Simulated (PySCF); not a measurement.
CH₂Cl, SMILES [CH2]Cl (connectivity only; charge and spin as stated), charge +1, multiplicity 1. Atoms are numbered in the order given.

```xyz
4

C      0.0000     0.0000    -1.0446
Cl     0.0000     0.0000     0.5545
H      0.0000     0.9601    -1.5792
H      0.0000    -0.9601    -1.5792
```
Charge +1, spin multiplicity 1.

Geometry optimised at PBE-D3(BJ)/def2-TZVP. The multiplicity is an assumed one; other spin states were not compared. The isomer is the one that the SMILES or the coordinates give; other isomers of the formula were not compared.

All values below come from M06-2X/def2-TZVPD in PySCF.

Mulliken values depend strongly on the basis, most of all with diffuse functions as here. ESP charges are fitted to the potential on shells at 1.4 to 2.0 van der Waals radii. Atomic charges (e):

```csv
atom,Mulliken,meta-Löwdin,ESP fit,IAO
C1,0.15,0.08,0.01,-0.01
Cl2,0.23,0.47,0.45,0.48
H3,0.31,0.23,0.27,0.27
H4,0.31,0.23,0.27,0.27
```
